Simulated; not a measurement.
Species: Db3+. Configuration: [Hg] 5f14 6p5 6d2 6f1 (not the ground configuration). Method: scalar-relativistic Kohn-Sham, r2SCAN, spin-polarised, spherical densities, finite nucleus; open shells are filled with parallel spins first (spin-orbit coupling, left out, can overturn this in heavy ions); meta-GGA in the generalised Kohn-Sham scheme; Fermi nuclear charge, rms radius 5.96 fm (estimated from 0.836 A^(1/3) + 0.57 fm); computed with a radial shooting solver on a logarithmic mesh with Libxc functionals.

Normalised radial functions P(r) = r R(r), r in bohr:

| r | 6s down | 5f down | 6f up |
|---|---|---|---|
| 0.002432 | 0.1603 | 0.0000 | 0.0000 |
| 0.002854 | 0.1657 | 0.0000 | 0.0000 |
| 0.003376 | 0.1688 | 0.0000 | 0.0000 |
| 0.003961 | 0.1683 | 0.0000 | 0.0000 |
| 0.004649 | 0.1636 | 0.0000 | 0.0000 |
| 0.005499 | 0.1529 | 0.0000 | 0.0000 |
| 0.006453 | 0.1360 | 0.0001 | 0.0000 |
| 0.007573 | 0.1115 | 0.0001 | 0.0000 |
| 0.008887 | 0.0788 | 0.0002 | 0.0000 |
| 0.01051 | 0.0354 | 0.0004 | 0.0001 |
| 0.01234 | -0.0140 | 0.0007 | 0.0001 |
| 0.01448 | -0.0692 | 0.0013 | 0.0002 |
| 0.01713 | -0.1292 | 0.0023 | 0.0004 |
| 0.0201 | -0.1823 | 0.0040 | 0.0007 |
| 0.02358 | -0.2235 | 0.0069 | 0.0011 |
| 0.0279 | -0.2435 | 0.0119 | 0.0019 |
| 0.03274 | -0.2304 | 0.0197 | 0.0032 |
| 0.03842 | -0.1785 | 0.0321 | 0.0052 |
| 0.04509 | -0.0864 | 0.0513 | 0.0084 |
| 0.05333 | 0.0446 | 0.0817 | 0.0133 |
| 0.06259 | 0.1800 | 0.1239 | 0.0202 |
| 0.07345 | 0.2918 | 0.1821 | 0.0296 |
| 0.08688 | 0.3400 | 0.2620 | 0.0426 |
| 0.102 | 0.2859 | 0.3545 | 0.0576 |
| 0.1196 | 0.1262 | 0.4559 | 0.0740 |
| 0.1415 | -0.1184 | 0.5567 | 0.0901 |
| 0.1661 | -0.3449 | 0.6247 | 0.1008 |
| 0.1949 | -0.4639 | 0.6383 | 0.1023 |
| 0.2287 | -0.3968 | 0.5704 | 0.0903 |
| 0.2706 | -0.1174 | 0.3926 | 0.0602 |
| 0.3175 | 0.2552 | 0.1244 | 0.0154 |
| 0.3726 | 0.5680 | -0.2126 | -0.0400 |
| 0.4408 | 0.6558 | -0.5856 | -0.0997 |
| 0.5173 | 0.4338 | -0.8937 | -0.1459 |
| 0.607 | -0.0257 | -1.0988 | -0.1710 |
| 0.7181 | -0.5813 | -1.1724 | -0.1677 |
| 0.8427 | -0.9883 | -1.1159 | -0.1358 |
| 0.9889 | -1.1620 | -0.9695 | -0.0797 |
| 1.16 | -1.0970 | -0.7758 | -0.0049 |
| 1.373 | -0.8564 | -0.5636 | 0.0875 |
| 1.611 | -0.5745 | -0.3827 | 0.1831 |
| 1.89 | -0.3283 | -0.2382 | 0.2805 |
| 2.236 | -0.1516 | -0.1303 | 0.3795 |
| 2.624 | -0.0595 | -0.0653 | 0.4622 |
| 3.08 | -0.0188 | -0.0286 | 0.5212 |
| 3.643 | -0.0043 | -0.0101 | 0.5416 |
| 4.275 | -0.0008 | -0.0031 | 0.5116 |
| 5.017 | -0.0001 | -0.0008 | 0.4343 |
| 5.887 | 0.0000 | -0.0001 | 0.3241 |
| 6.964 | 0.0000 | 0.0000 | 0.2015 |
| 8.173 | 0.0000 | 0.0000 | 0.1062 |
| 9.591 | 0.0000 | 0.0000 | 0.0453 |
| 11.35 | 0.0000 | 0.0000 | 0.0143 |
| 13.31 | 0.0000 | 0.0000 | 0.0036 |

6s down: eigenvalue -119.42 eV, 5 radial nodes at r = 0.0118, 0.0505, 0.131, 0.285, 0.602 bohr, <r> = 1.10 bohr, 90 % of the charge inside 1.56 bohr. 5f down: eigenvalue -58.886 eV, 1 radial node at r = 0.338 bohr, <r> = 0.880 bohr, 90 % of the charge inside 1.36 bohr. 6f up: eigenvalue -12.069 eV, 2 radial nodes at r = 0.333, 1.17 bohr, <r> = 4.09 bohr, 90 % of the charge inside 6.01 bohr.

Run time: the run behind this took 0.27 s of wall time on one thread (processor not recorded).
